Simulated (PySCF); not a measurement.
**Core binding energy against partial charge**

Species: C6H7N.
Atom-mapped SMILES: `[CH3:1][c:2]1[cH:3][cH:4][cH:5][n:6][cH:7]1`

Structure used (PBE0-D3(BJ)/def2-SVP), in Å, numbered top down from 1:
```
atom  x, y, z in Å
C1    -2.048    0.155    0.078
C2    -0.560   -0.020    0.022
C3     0.325    1.031    0.280
C4     1.697    0.800    0.241
C5     2.145   -0.485   -0.060
N6     1.322   -1.498   -0.315
C7     0.015   -1.263   -0.275
H8    -2.560   -0.548   -0.595
H9    -2.344    1.176   -0.201
H10   -2.428   -0.031    1.096
H11   -0.062    2.028    0.509
H12    2.410    1.604    0.437
H13    3.219   -0.703   -0.099
H14   -0.638   -2.117   -0.497
```

Binding energies: delta-SCF UKS SCAN, pcX-2 on the ionised atom, pcseg-1 elsewhere, spin-free X2C (PySCF 2.14.0). Charges: PBE0/pcSseg-1 ground-state density, for the ionised atom.

```tsv
atom	environment	C 1s (eV)	Mulliken (e)	IAO (e)	Hirshfeld (e)	ESP (e)
C4	aromatic CH carbon	290.49	-0.181	-0.178	-0.055	-0.574
C2	substituted aromatic carbon	290.65	-0.436	-0.013	+0.004	-0.038
C3	aromatic CH carbon	290.66	+0.043	-0.132	-0.039	+0.109
C7	aromatic CH next to a ring nitrogen	290.99	+0.210	-0.019	+0.010	+0.350
C1	benzylic-type carbon	291.01	-0.145	-0.419	-0.112	-0.591
C5	aromatic CH next to a ring nitrogen	291.02	+0.140	-0.017	+0.010	+0.465
```

**Question.** Give the correlation coefficient and slope of binding energy on charge for each scheme.

**Answer.** Mulliken: r = 0.56, slope 0.5 eV per e; ESP: r = 0.41, slope 0.2 eV per e; Hirshfeld: r = 0.05, slope 0.3 eV per e; IAO: r = -0.10, slope -0.1 eV per e. Mulliken charges have the highest r, on only 6 points.

**Question.** The point-charge model writes a binding energy as kq + V + constant, with V the potential of the other atoms' charges at the site. What does it give with the Mulliken charges?

**Answer.** V = Σ 14.40 eV Å × q/r over all other atoms: +1.66 eV at C4, +3.05 eV at C2, -2.72 eV at C3, -5.29 eV at C7, +2.18 eV at C1, -3.47 eV at C5. Fitting binding energy − V to q gives k = 14.3 eV per e and leaves an rms residual of 1.01 eV, against 0.18 eV for the fit on q alone. The model has no term for differences in relaxation between sites.

Geometry: PBE0-D3(BJ)/def2-SVP; no solvent, vibrations or thermal averaging.

Of two timed runs behind this (inputs of 14 atoms), the shorter took 20 s of wall time and the longer 87 s, on one thread of Arm Neoverse V1. For example: PBE0/pcSseg-1 NMR shielding, 20 s. The hosts were shared with other jobs, which can slow a run.
